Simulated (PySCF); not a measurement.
Species: C₆H₁₃PSe.
SMILES with atom numbers: `[CH3:1]/[CH:2]=[CH:3]\[P@H:4](=[Se:5])[CH2:6][CH2:7][CH3:8]` (hydrogens: H9, H10, H11 on C1; H12 on C2; H13 on C3; H14 on P4; H15, H16 on C6; H17, H18 on C7; H19, H20, H21 on C8)

Structure used (PBE0-D3(BJ)/def2-SVP), in Å, numbered top down from 1:
```
atom  x, y, z in Å
C1     3.6778   -0.4450    0.3088
C2     2.8595    0.7801    0.5252
C3     1.5582    0.9348    0.2475
P4     0.5068   -0.3480   -0.4760
Se5    0.8821   -0.8650   -2.4784
C6    -1.1882    0.2401   -0.1154
C7    -2.2709   -0.7435   -0.5354
C8    -3.6728   -0.2101   -0.2869
H9     4.0215   -0.8596    1.2715
H10    3.1384   -1.2234   -0.2492
H11    4.5843   -0.1950   -0.2658
H12    3.3885    1.6441    0.9478
H13    1.0741    1.9026    0.4191
H14    0.6444   -1.4320    0.4409
H15   -1.2358    0.4670    0.9645
H16   -1.2935    1.1937   -0.6611
H17   -2.1324   -0.9793   -1.6035
H18   -2.1301   -1.6957    0.0053
H19   -3.8479    0.7232   -0.8455
H20   -4.4356   -0.9361   -0.6056
H21   -3.8418    0.0051    0.7804
```

All values: PBE0/pcSseg-1 (PySCF, non-relativistic), on one gas-phase PBE0-D3(BJ)/def2-SVP geometry that isn't relaxed in the solvent. The solvent is an IEF-PCM continuum (Bondi radii, 1.10 Å for H, scaled by 1.2). The model holds no explicit solvent molecules, cavitation or dispersion. Spin–orbit coupling is left out although an atom past zinc is present.

Gas phase at PBE0/pcSseg-1: HOMO -5.90 eV, LUMO -0.87 eV, dipole 4.39 D.

Q: What does the continuum do to the energy, the frontier levels and the dipole at PBE0/pcSseg-1 in acetonitrile and dimethylsulfoxide?

A: 
| solvent | ε | E(solvent) − E(gas) (kJ/mol) | polarisation term (kJ/mol) | distortion of the solute (kJ/mol) | HOMO (eV) | LUMO (eV) | dipole (D) |
| --- | --- | --- | --- | --- | --- | --- | --- |
| acetonitrile | 35.69 | -36.49 | -47.57 | 11.08 | -6.36 | -0.76 | 6.65 |
| dimethylsulfoxide | 46.83 | -36.96 | -48.35 | 11.39 | -6.36 | -0.76 | 6.68 |

Polarisation term: ½ Σ q·V over the induced surface charges. Distortion: the rise of the solute's own energy as its density leaves the gas-phase optimum. From acetonitrile to dimethylsulfoxide the lowering changes by a factor 1.01, Onsager's factor (ε − 1)/(2ε + 1) by 1.01 and ε itself by 1.3.

Q: Which radius a makes the point-dipole formula ΔE = −[(ε − 1)/(2ε + 1)]·μ²/a³ give the value in dimethylsulfoxide, with the gas-phase dipole?

A: μ = 1.728 au and |ΔE| = 0.01408 Eh give a = 2.48 Å; the farthest nucleus lies 4.57 Å from the centroid of the nuclei, so such a sphere wouldn't even hold the nuclei. The formula assumes a rigid point dipole at the centre of a sphere.

Q: Give the dipole vector in the frame of the coordinates (D, pointing from negative to positive charge), gas and dimethylsulfoxide.

A: Gas (-0.26, 1.36, 4.17), solvent (-0.43, 1.96, 6.37). Its length changes by +52 % and its direction by less than 1°.

Q: Which IAO charges (PBE0/pcSseg-1) respond most in acetonitrile (means over atoms taken as equivalent)?

A: 
```
atoms           environment  gas (e)  solvent (e)  change
  Se5  selenium bonded to P   -0.569       -0.667  -0.098
  H14          P–H hydrogen   -0.051       -0.018  +0.033
  H15    methylene hydrogen   +0.145       +0.164  +0.019
  H13      vinylic hydrogen   +0.159       +0.173  +0.014
  H12      vinylic hydrogen   +0.151       +0.165  +0.014
  H17    methylene hydrogen   +0.152       +0.139  -0.013
```

Q: Which Mayer bond orders change most in acetonitrile?

A: 
| bond | length (Å) | gas | solvent | change |
| --- | --- | --- | --- | --- |
| P4–Se5 | 2.102 | 1.544 | 1.412 | -0.132 |
| P4–C6 | 1.830 | 0.923 | 0.948 | +0.025 |
| C3–P4 | 1.809 | 0.883 | 0.906 | +0.023 |
| C2–C3 | 1.340 | 1.921 | 1.908 | -0.013 |
| P4–H14 | 1.426 | 0.875 | 0.884 | +0.009 |
| C6–H15 | 1.104 | 0.924 | 0.919 | -0.005 |
| C6–H16 | 1.104 | 0.926 | 0.921 | -0.005 |
| C7–H17 | 1.103 | 0.933 | 0.938 | +0.005 |

The run took 38 s wall on an Intel Xeon 6975P-C with one thread, no GPU, shared host, and the process peaked at 1.4 GiB of memory. This is the whole shielding run at PBE0/pcSseg-1 in dimethylsulfoxide, SCF included.
